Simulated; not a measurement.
Species: Sg+. Configuration: [Rn] 5f14 6d3 7s2. Calculated with a radial shooting solver on a logarithmic mesh with Libxc functionals: scalar-relativistic Kohn-Sham, PBE, spin-polarised, spherical densities, finite nucleus; open shells are filled with parallel spins first (spin-orbit coupling, left out, can overturn this in heavy ions); Fermi nuclear charge, rms radius 5.97 fm (estimated from 0.836 A^(1/3) + 0.57 fm).

Unscreened Slater integrals over Kohn-Sham orbitals (eV). They are taken over the spin-up orbitals. Empty in this configuration: 7p.

| integral | value |
|---|---|
| F0(6d,6d) | 11.519 |
| F2(6d,6d) | 6.0436 |
| F4(6d,6d) | 3.9956 |
| F0(6d,7s) | 9.8117 |
| G2(6d,7s) | 3.7925 |
| F0(6d,5f) | 14.583 |
| F2(6d,5f) | 4.1356 |
| F4(6d,5f) | 2.0380 |
| G1(6d,5f) | 1.6799 |
| G3(6d,5f) | 1.3854 |
| G5(6d,5f) | 1.0808 |
| F0(6d,6p) | 13.599 |
| F2(6d,6p) | 6.3522 |
| G1(6d,6p) | 6.8973 |
| G3(6d,6p) | 4.3118 |
| F0(6d,7p) | 7.5134 |
| F2(6d,7p) | 2.8251 |
| G1(6d,7p) | 1.7219 |
| G3(6d,7p) | 1.2837 |
| F0(7s,7s) | 8.8890 |
| F0(7s,5f) | 11.310 |
| G3(7s,5f) | 0.52819 |
| F0(7s,6p) | 10.798 |
| G1(7s,6p) | 1.2424 |
| F0(7s,7p) | 7.1544 |
| G1(7s,7p) | 3.6945 |
| F0(5f,5f) | 28.551 |
| F2(5f,5f) | 14.355 |
| F4(5f,5f) | 9.4729 |
| F6(5f,5f) | 6.9983 |
| F0(5f,6p) | 20.826 |
| F2(5f,6p) | 8.5936 |
| G2(5f,6p) | 4.7389 |
| G4(5f,6p) | 3.6339 |
| F0(5f,7p) | 8.1579 |
| F2(5f,7p) | 1.1166 |
| G2(5f,7p) | 0.27291 |
| G4(5f,7p) | 0.24366 |
| F0(6p,6p) | 17.880 |
| F2(6p,6p) | 9.7858 |
| F0(6p,7p) | 7.9159 |
| F2(6p,7p) | 1.8158 |
| G0(6p,7p) | 0.30368 |
| G2(6p,7p) | 0.42142 |
| F0(7p,7p) | 6.2622 |
| F2(7p,7p) | 3.4186 |

Derived for the open shells (J is the average intra-shell exchange parameter used in DFT+U). 6d: Racah B = F2/49 - 5 F4/441 = 0.07804 eV, C = 35 F4/441 = 0.3171 eV, C/B = 4.06, F4/F2 = 0.661, J = (F2 + F4)/14 = 0.7171 eV.

Timing: the calculation behind this took 0.43 s on one thread (processor not recorded).
